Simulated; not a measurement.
Se XII, 23 electrons, occupied as [Ar] 3d5.

Calculated with a radial shooting solver on a logarithmic mesh with Libxc functionals: Dirac Kohn-Sham, exchange-only LDA, spin-unpolarised, spherical densities, finite nucleus; open shells are shared between the two j in proportion to 2j + 1; Fermi nuclear charge, rms radius 4.14 fm.

Energy parts (eV):
total: -64590.541
kinetic: 66212.461
electron-nucleus: -149436.839
Hartree: 20610.557
exchange: -1976.719

Orbitals (lengths in bohr, moments of r in powers of bohr; <r^-3> diverges for s and p1/2; r(max) is where P^2 peaks; r(90%) holds 90 % of the orbital's charge):
orbital	occ.	eigenvalue (eV)	r(90%)	<r>	r(max)	<r^-3>
1s1/2	2	-12773.84	0.0789	0.04414	0.02884	-
2s1/2	2	-1901.190	0.303	0.1957	0.1648	-
2p1/2	2	-1737.896	0.276	0.1684	0.1296	-
2p3/2	4	-1696.175	0.281	0.1722	0.1327	1177
3s1/2	2	-476.3770	0.800	0.5432	0.4891	-
3p1/2	2	-420.0696	0.812	0.5394	0.4768	-
3p3/2	4	-413.1109	0.824	0.5475	0.4843	198.3
3d3/2	2	-317.3466	0.827	0.5224	0.4138	27.44
3d5/2	3	-316.1050	0.831	0.5248	0.4159	26.67
4s1/2	0	-194.1249	1.70	1.198	1.146	-
4p1/2	0	-174.9728	1.78	1.244	1.187	-
4p3/2	0	-173.2196	1.80	1.256	1.200	50.22
4d3/2	0	-142.5327	1.96	1.341	1.274	6.698
4d5/2	0	-142.2263	1.96	1.344	1.277	6.521
4f5/2	0	-113.7743	2.07	1.400	1.224	0.9451
4f7/2	0	-113.7369	2.07	1.400	1.225	0.9418

The highest occupied level is 3d5/2 at -316.11 eV. The electron density at the nucleus is 3.959e+04 e/bohr^3. The density falls to 0.001 e/bohr^3 at r = 1.62 bohr. Summed over all electrons, <r^2> = 4.682 bohr^2, which gives a Langevin (diamagnetic) susceptibility term of -3.71 x 10^-6 cm^3/mol.

The calculation behind this took 0.07 s (wall time) on one thread (processor not recorded).
